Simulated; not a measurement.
Problem. Name a neutral molecule of C, F and H with HOMO–LUMO gap (ωB97M-V/def2-TZVPP) between 13.10 and 13.40 eV and HOMO energy (B3LYP/def2-TZVPP) between -8.60 and -8.30 eV (PBE0-D4/def2-TZVP geometry).

Solution. `F[C@H]1[C@H](F)[C@H]1F` (13.28 eV, -8.39 eV); `CC#CC(F)(F)F` (13.21 eV, -8.34 eV); `F[C@H]1[C@H](F)C1(F)F` (13.33 eV, -8.54 eV). Other molecules can fit too; these were computed, each in one conformer that needn't be the lowest.

B3LYP here is the variant with VWN-RPA as its local correlation; programs differ in this.

Wall times of runs on species here: PBE0-D4/def2-TZVP vibrational analysis (3 runs), 1.7 to 2.6 min each. They ran on 4 threads of Arm Neoverse V1 or Arm Neoverse V2. Shared hosts; development build.
